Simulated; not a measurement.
Values are calculated unless marked as measured or tabulated.
Species: the uranium ion U7+. Configuration: [Xe] 4f14 5d10 6s1.5 6p5.5 (fractional occupations, a model configuration).

Level of theory: scalar-relativistic Kohn-Sham, BP86, spin-polarised, spherical densities, finite nucleus; open shells are filled with parallel spins first (spin-orbit coupling, left out, can overturn this in heavy ions); Fermi nuclear charge, rms radius 5.8571 fm (a radial shooting solver on a logarithmic mesh with Libxc functionals).

Energy parts (hartree):
| part | energy |
|---|---|
| total | -27953.5761 |
| kinetic | 32829.9646 |
| electron-nucleus | -70426.3403 |
| Hartree | 10113.7536 |
| exchange-correlation | -470.9541 |

Orbitals (lengths in bohr, moments of r in powers of bohr; r(max) is where P^2 peaks; r(90%) holds 90 % of the orbital's charge):
| orbital | occ. | eigenvalue (hartree) | r(max) | <1/r> | <r^4> | r(90%) |
|---|---|---|---|---|---|---|
| 1s up | 1 | -4263.827 | 0.008131 | 122.5 | 1.960e-07 | 0.0253 |
| 1s down | 1 | -4263.824 | 0.008131 | 122.5 | 1.960e-07 | 0.0253 |
| 2s up | 1 | -800.1414 | 0.04832 | 28.89 | 0.00002685 | 0.0896 |
| 2s down | 1 | -800.1400 | 0.04832 | 28.89 | 0.00002685 | 0.0896 |
| 2p up | 3 | -665.8787 | 0.04127 | 24.15 | 0.00002441 | 0.0874 |
| 2p down | 3 | -665.8771 | 0.04127 | 24.15 | 0.00002441 | 0.0874 |
| 3s up | 1 | -204.6556 | 0.1367 | 10.66 | 0.0009467 | 0.217 |
| 3s down | 1 | -204.6540 | 0.1367 | 10.66 | 0.0009467 | 0.217 |
| 3p up | 3 | -167.3565 | 0.1395 | 9.320 | 0.001128 | 0.228 |
| 3p down | 3 | -167.3549 | 0.1395 | 9.320 | 0.001128 | 0.228 |
| 3d up | 5 | -134.8557 | 0.1140 | 8.647 | 0.0008710 | 0.214 |
| 3d down | 5 | -134.8541 | 0.1140 | 8.647 | 0.0008710 | 0.214 |
| 4s up | 1 | -54.72214 | 0.3045 | 4.651 | 0.01913 | 0.458 |
| 4s down | 1 | -54.71968 | 0.3045 | 4.651 | 0.01913 | 0.458 |
| 4p up | 3 | -42.52577 | 0.3253 | 4.094 | 0.02655 | 0.498 |
| 4p down | 3 | -42.52313 | 0.3253 | 4.094 | 0.02654 | 0.498 |
| 4d up | 5 | -30.20867 | 0.3284 | 3.698 | 0.03338 | 0.529 |
| 4d down | 5 | -30.20575 | 0.3284 | 3.698 | 0.03338 | 0.529 |
| 4f up | 7 | -17.16190 | 0.2853 | 3.355 | 0.03847 | 0.549 |
| 4f down | 7 | -17.15890 | 0.2853 | 3.356 | 0.03846 | 0.549 |
| 5s up | 1 | -14.79183 | 0.6325 | 2.102 | 0.3410 | 0.938 |
| 5s down | 1 | -14.78613 | 0.6325 | 2.102 | 0.3407 | 0.937 |
| 5p up | 3 | -10.99546 | 0.7018 | 1.820 | 0.5531 | 1.06 |
| 5p down | 3 | -10.98912 | 0.7018 | 1.821 | 0.5515 | 1.06 |
| 5d up | 5 | -6.96322 | 0.7908 | 1.524 | 1.073 | 1.26 |
| 5d down | 5 | -6.95289 | 0.7905 | 1.527 | 1.065 | 1.25 |
| 5f up | 0 | -3.22304 | 0.9939 | 1.089 | 4.266 | 1.79 |
| 5f down | 0 | -3.20123 | 0.9900 | 1.093 | 4.235 | 1.78 |
| 6s up | 1 | -4.77618 | 1.306 | 0.9635 | 6.069 | 1.93 |
| 6s down | 0.5 | -4.74358 | 1.304 | 0.9644 | 6.079 | 1.93 |
| 6p up | 3 | -3.69612 | 1.506 | 0.8185 | 10.94 | 2.23 |
| 6p down | 2.5 | -3.66386 | 1.506 | 0.8170 | 11.04 | 2.24 |
| 6d up | 0 | -2.53453 | 1.850 | 0.6569 | 25.96 | 2.78 |
| 6d down | 0 | -2.51043 | 1.855 | 0.6524 | 26.51 | 2.79 |
| 7s up | 0 | -2.19308 | 2.526 | 0.5125 | 71.82 | 3.56 |
| 7s down | 0 | -2.18176 | 2.534 | 0.5103 | 72.88 | 3.57 |
| 7p up | 0 | -1.80302 | 2.928 | 0.4413 | 128.1 | 4.11 |
| 7p down | 0 | -1.79455 | 2.940 | 0.4395 | 130.1 | 4.13 |

The highest occupied level is 6p down at -99.699 eV. The density falls to 0.001 e/bohr^3 at r = 3.08 bohr. Spin moment in Bohr magnetons: 1. Summed over all electrons, <r^2> = 36.94 bohr^2, which gives a Langevin (diamagnetic) susceptibility term of -29.3 x 10^-6 cm^3/mol. The spin density at the nucleus is 833.4 e/bohr^3 (1s 1.3, 2s 1.0, 3s 0.7, 4s 0.2, 5s 0.5, 6s 829.7).

Run time: the run behind this took 0.33 s of wall time on one thread (processor not recorded).
